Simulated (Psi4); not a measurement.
Cl2Mn (SMILES [Cl][Mn][Cl]), sextet, at a GFN2-xTB geometry (such geometries of metal compounds can be far from the true shape).

The Psi4 input:
```
memory 2 GB

molecule mol {
0 6
Mn    0.000000    0.000000    0.000000
Cl    0.000000    0.000000    1.976145
Cl   -0.000000   -0.000000   -1.976145
}

set {
  basis def2-svp
  reference uks
}

energy('pbe0')
print_variables()
```

Problem. What does this run give for the total energy, <S^2>, nuclear repulsion energy?

Solution. 
| Quantity | Value |
|---|---|
| total energy | -2070.5515 Eh |
| <S^2> | 8.763 |
| nuclear repulsion energy | 266.3098 Eh |

These values belong to the state on which the SCF converged, which isn't shown to be the lowest.
